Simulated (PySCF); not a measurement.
## Electron correlation in Bi(2+) (bismuth, charge +2)

[Xe] 4f14 5d10 6s1 6p2, high-spin 4P determinant (an excited configuration). Calculation: PySCF 2.14, in def2-QZVPP with the def2 core potential (60 electrons); a scalar-relativistic core potential. Frozen: 5s2 5p6 5d10; 3 electrons correlated.

```tsv
level	correlation energy (mhartree)
CCSD	-9.59
(T)	-0.05
CCSD(T)	-9.64
```

Diagnostics: T1 = 0.0019, D1 = 0.0036, largest double amplitude 0.036.

Spin-orbit coupling is strong in this species (close to jj coupling), so the high-spin LS determinant is a model state, not a physical level.

Cost of the coupled-cluster step: about 8 core-seconds, for 3 correlated electrons.

Spin-orbit coupling is strong in this species, so the high-spin LS determinant is a model state.
